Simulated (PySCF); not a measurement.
Job file and geometry (Å, from GFN2-xTB) of an NMR shielding run on SMILES [C@@H](C(=C)C[SiH3])([AsH2])C=O, C5H11AsOSi, GIAO PBE0/pcSseg-1 NMR shielding, non-relativistic, gas phase in PySCF 2.14.0, density-fitted response routines; density fitting, a coarse starting grid and PySCF grid level 2 are the driver's defaults:

```
$ OMP_NUM_THREADS=1 python probes_run.py task.json out

{"job": {"kind": "nmr", "xc": "PBE0", "basis": "pcSseg-1"}, "charge": 0, "multiplicity": 1}
C     -1.487984    -1.201128    -0.243877
C     -0.409695    -0.572962     0.210538
C      0.871302    -1.272466     0.511159
Si     2.141369    -1.012561    -0.897381
C     -0.396365     0.910819     0.392539
As    -1.964647     1.482442     1.559512
C     -0.604126     1.692335    -0.846667
O     -0.293875     2.848858    -0.980305
H     -1.496503    -2.263049    -0.420478
H     -2.399944    -0.664903    -0.470523
H      1.286131    -0.894160     1.447925
H      0.691306    -2.339899     0.640466
H      2.341917     0.418831    -1.121625
H      3.398444    -1.639422    -0.486467
H      1.617446    -1.643697    -2.108239
H      0.506268     1.260965     0.899599
H     -1.307865     0.929212     2.798443
H     -1.377771     2.826921     1.859971
H     -1.125210     1.143116    -1.657071
```

**Question.** Write the output of this run.

**Answer.** 
```
coarse grid: 72016 points
cycle   1  E = -2796.5486621404  dE =  5.911e-02  |g| = 1.048e+00  |ddm| = 4.071e+00
cycle   2  E = -2796.1399115578  dE =  4.088e-01  |g| = 1.716e+00  |ddm| = 2.627e+00
cycle   3  E = -2796.6711943562  dE = -5.313e-01  |g| = 3.747e-01  |ddm| = 2.256e+00
cycle   4  E = -2796.6959551839  dE = -2.476e-02  |g| = 9.494e-02  |ddm| = 3.907e-01
cycle   5  E = -2796.6976451220  dE = -1.690e-03  |g| = 2.892e-02  |ddm| = 1.313e-01
cycle   6  E = -2796.6978474966  dE = -2.024e-04  |g| = 1.127e-02  |ddm| = 4.052e-02
cycle   7  E = -2796.6978775230  dE = -3.003e-05  |g| = 2.958e-03  |ddm| = 1.229e-02
cycle   8  E = -2796.6978795588  dE = -2.036e-06  |g| = 8.009e-04  |ddm| = 3.365e-03
final grid: 151344 points
cycle   9  E = -2796.6978852661  dE =  1.512e-07  |g| = 1.375e-03  |ddm| = 3.446e-03
cycle  10  E = -2796.6978842436  dE =  1.022e-06  |g| = 2.688e-03  |ddm| = 3.307e-03
cycle  11  E = -2796.6978856335  dE = -1.390e-06  |g| = 2.530e-04  |ddm| = 2.313e-03
cycle  12  E = -2796.6978856482  dE = -1.468e-08  |g| = 1.912e-05  |ddm| = 2.398e-04
cycle  13  E = -2796.6978856483  dE = -7.094e-11  |g| = 7.988e-06  |ddm| = 3.089e-05
converged SCF energy = -2796.6978856483

GIAO shielding tensors (ppm)
atom      isotropic    diamagn.    paramagn.     s11        s22        s33       span
  0 C       68.414     253.083    -184.669    -37.540     84.593    158.188    195.727
  1 C       34.558     262.970    -228.412    -89.424     36.744    156.355    245.779
  2 C      161.353     250.221     -88.868    139.917    152.086    192.054     52.137
  3 Si     419.206     879.583    -460.376    379.966    416.109    461.545     81.580
  4 C      134.129     250.241    -116.113    114.965    126.590    160.830     45.865
  5 As    1609.378    2874.399   -1265.021   1307.956   1584.764   1935.415    627.459
  6 C      -23.379     249.541    -272.919   -111.607    -32.950     74.420    186.028
  7 O     -363.780     395.988    -759.768   -992.318   -427.372    328.351   1320.669
  8 H       26.170      31.891      -5.721     23.131     25.464     29.914      6.782
  9 H       26.186      31.820      -5.634     22.103     25.398     31.058      8.956
 10 H       29.962      31.595      -1.632     25.439     29.714     34.734      9.295
 11 H       29.547      31.308      -1.761     25.445     28.248     34.948      9.502
 12 H       27.832      29.667      -1.835     23.785     28.176     31.536      7.752
 13 H       27.727      28.573      -0.846     24.398     25.047     33.737      9.339
 14 H       28.047      29.249      -1.201     24.749     26.457     32.935      8.186
 15 H       27.793      34.448      -6.655     22.936     27.051     33.392     10.456
 16 H       27.905      29.255      -1.350     21.045     25.002     37.668     16.623
 17 H       27.979      29.371      -1.392     19.961     23.794     40.181     20.220
 18 H       21.713      30.332      -8.619     19.049     21.589     24.502      5.453
```

Relativistic effects, spin–orbit coupling among them, are left out; they matter for As and for the light atoms bonded to it.

Size and cost of the density-fitted run: 222 basis functions, 64 s wall time on 1 thread of an Arm Neoverse V1, shared host; peak memory 0.98 GiB.
